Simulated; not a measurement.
`C[SiH](C)S[SiH2]Cl` + `N[SiH2][SiH2]N` → `CN[SiH2][SiH2]N` + `C[SiH2]S[SiH2]Cl`  (substitution at a C–Si bond)

Gas-phase electronic energies from the program, PBE0-D4/def2-TZVP geometries. CBS: MP2 limit from def2 TZ/QZ plus the TZ coupled-cluster correction, frozen cores. Functionals use def2-TZVPP. One conformer a species, not always the lowest.

```
         level  ΔE (kJ/mol)
        r2SCAN         95.3
MP2/def2-QZVPP         99.8
```

Q: What does CCSD(T)/CBS give? (An estimate is asked.)

A: Computed: +95.3 kJ/mol. The listed levels differ from it by 0.0, 4.5 kJ/mol.

Largest T1 diagnostic among the species: 0.011.

In def2-TZVPP, CCSD(T) changes the Hartree–Fock value by +12.5 kJ/mol (the triples alone add +1.7 kJ/mol) and MP2 changes it by +18.5 kJ/mol. The D4 term adds +7.7 kJ/mol with B3LYP and +4.4 kJ/mol with PBE0; it sums over pairs of atoms, weighted by their polarisabilities, and B3LYP, whose exchange is more repulsive, gets the larger term.

B3LYP here is the variant with VWN-RPA as its local correlation; programs differ in this.

CCSD(T)/CBS has its own doubt, a few kJ/mol and more with outer-core shells, so smaller differences from it don't rank the levels.

Wall-clock times of runs on species here (12 to 15 atoms): PBE0-D4/def2-TZVPP single point (4 runs), 1.6 to 12 s each on 2 to 4 threads, plus one NVIDIA H100 GPU for 2 of the runs; PBE0-D4/def2-TZVP vibrational analysis, 68 s on 4 threads. They ran on AMD EPYC 7R13 or Intel Xeon 6975P-C. The hosts and some GPUs were shared, so the times are rough. The program was a development build.
